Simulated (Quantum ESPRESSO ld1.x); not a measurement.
Cf71+, 27 electrons, occupied as [Ar] 3d9 (the NIST ground configuration). Calculated with ld1.x of Quantum ESPRESSO 7.5: scalar-relativistic Kohn-Sham, revPBE, spin-unpolarised, spherical densities, point nucleus.

Radial electron density D(r) = 4 pi r^2 rho(r):

r (bohr),D(r) (e/bohr)
0.0007052,20.41
0.0007888,23.46
0.0008753,26.66
0.000979,30.52
0.001086,34.53
0.001205,38.98
0.001348,44.27
0.001496,49.68
0.001673,56.04
0.001857,62.43
0.002077,69.82
0.002304,77.09
0.002557,84.70
0.00286,93.16
0.003173,101.1
0.003549,109.6
0.003938,117.2
0.004405,124.8
0.004888,131.1
0.005424,136.4
0.006067,140.7
0.006731,143.1
0.007529,143.9
0.008354,142.9
0.009345,140.2
0.01037,136.5
0.01151,132.1
0.01287,127.6
0.01428,124.3
0.01597,122.9
0.01772,124.5
0.01982,129.7
0.02199,138.0
0.0244,149.0
0.0273,162.3
0.03029,174.2
0.03388,184.0
0.03759,188.1
0.04205,185.9
0.04666,177.7
0.05177,165.2
0.0579,150.3
0.06425,139.0
0.07186,133.0
0.07974,134.3
0.08919,141.7
0.09897,149.9
0.1098,154.3
0.1228,149.9
0.1363,135.4
0.1524,110.4
0.1691,82.69
0.1892,53.87
0.2099,32.13
0.2329,16.91
0.2605,7.277
0.2891,2.847
0.3234,0.8613
0.3588,0.2347
0.4013,0.04612
0.4453,0.008071

D(r) has 3 maxima, at r = 0.00747, 0.0385, 0.111 bohr, and minima at 0.0160, 0.0742 bohr, inside which lie 1.85, 11.04 electrons.

The run behind this took 1 s on one thread of Intel Xeon at 2.6 GHz. The host was shared, so the time is rough.
